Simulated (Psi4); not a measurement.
H$_{2}$P, charge +1, singlet, geometry from GFN2-xTB (a state made from the parent by changing its charge).

The Psi4 input:
```
memory 2 GB

molecule mol {
1 1
  P     0.002989   -0.000868    0.113616
  H    -0.022211    1.044629   -0.844191
  H    -0.022621   -1.031604   -0.860048
}

set basis sto-3g
set reference rks

energy('blyp')
print_variables()
```

**Question.** What does this run give for the total energy, number of basis functions, nuclear repulsion energy?

**Answer.** 
- total energy = -338.3026 Eh
- number of basis functions = 11
- nuclear repulsion energy = 11.4494 Eh
